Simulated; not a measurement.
InH2(nPr) (C3H9In). Charge 0, multiplicity 3. Geometry PBE0-D4/def2-SVP, that of the neutral singlet; atoms count from 1.

```xyz
13

In   -0.349    0.135    2.512
H     0.366    1.429    3.431
H    -1.725   -0.702    3.174
C     0.424   -0.400    0.545
C    -0.304    0.307   -0.599
C     0.233   -0.072   -1.973
H     0.338   -1.494    0.429
H     1.500   -0.159    0.518
H    -0.231    1.403   -0.479
H    -1.384    0.077   -0.563
H     0.136   -1.156   -2.151
H    -0.306    0.450   -2.780
H     1.302    0.181   -2.064
```

In the def2 sets In takes a core potential; there is no spin–orbit coupling. At PBE0-D4/def2-TZVP a singlet of charge 0 lies 3.91 eV below the triplet at the same geometry.

Question: Estimate the Mulliken populations from the PBE0/def2-TZVP orbitals of the program.

Answer: 
| atom | charge (e) | spin (α − β) |
| --- | --- | --- |
| In1 | -0.08 | 1.17 |
| H2 | -0.05 | 0.05 |
| H3 | -0.05 | 0.05 |
| C4 | -0.28 | 0.65 |
| C5 | -0.22 | -0.02 |
| C6 | -0.36 | 0.07 |
| H7 | 0.17 | 0.00 |
| H8 | 0.17 | 0.00 |
| H9 | 0.14 | 0.01 |
| H10 | 0.14 | 0.01 |
| H11 | 0.13 | 0.00 |
| H12 | 0.15 | 0.01 |
| H13 | 0.13 | 0.00 |
Mulliken values depend strongly on the basis.

Question: Where does the spin sit?

Answer: Summed by element: In 1.17, H 0.13, C 0.70, of 2 unpaired in all. Largest on single atoms: In1 1.17, C4 0.65, C6 0.07.

Question: And the Mayer bond orders between heavy atoms (over 0.3)?

Answer: In1–C4 0.54 (2.18 Å); C4–C5 1.05 (1.53 Å); C5–C6 0.95 (1.52 Å).
